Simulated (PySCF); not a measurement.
Ionisation energy of Mt⁹⁶⁺ by level of theory

Mt⁹⁶⁺ [Ne] 3s2 3p1 (2P) → Mt⁹⁷⁺ [Ne] 3s2 (1S), as a difference of total energies. All numbers are calculated (PySCF 2.14, scalar relativity by spin-free X2C-1e, in an uncontracted even-tempered set (16 s from 41 bohr⁻², ratio 2.5; 13 p from 53 bohr⁻², ratio 2.5; 4 d from 200 bohr⁻², ratio 2.7; 4 f from 290 bohr⁻², ratio 2.7)). Correlated levels: outer shells: 1s2 frozen; virtual orbitals above 40 to 60 times the deepest correlated orbital energy dropped. The calculations carry no spin-orbit coupling.

```json
{"method": "UHF", "ionisation energy (eV)": "16270.7"}
{"method": "MP2 (outer shells)", "ionisation energy (eV)": "16271.6"}
{"method": "SCS-MP2 (outer shells)", "ionisation energy (eV)": "16271.5"}
{"method": "CCSD (outer shells)", "ionisation energy (eV)": "16271.6"}
{"method": "CCSD(T) (outer shells)", "ionisation energy (eV)": "16271.6"}
```

A first-order spin-orbit estimate (lowest level to lowest level, LS coupling) adds 1422.9 eV.

Breit and QED terms and the two-electron picture change are absent.

First order in ζ underestimates the shift of j = l − 1/2 levels at high Z.

For comparison: 18200 ± 400 eV (theoretical estimate listed by NIST; NIST Atomic Spectra Database, ionization energies).
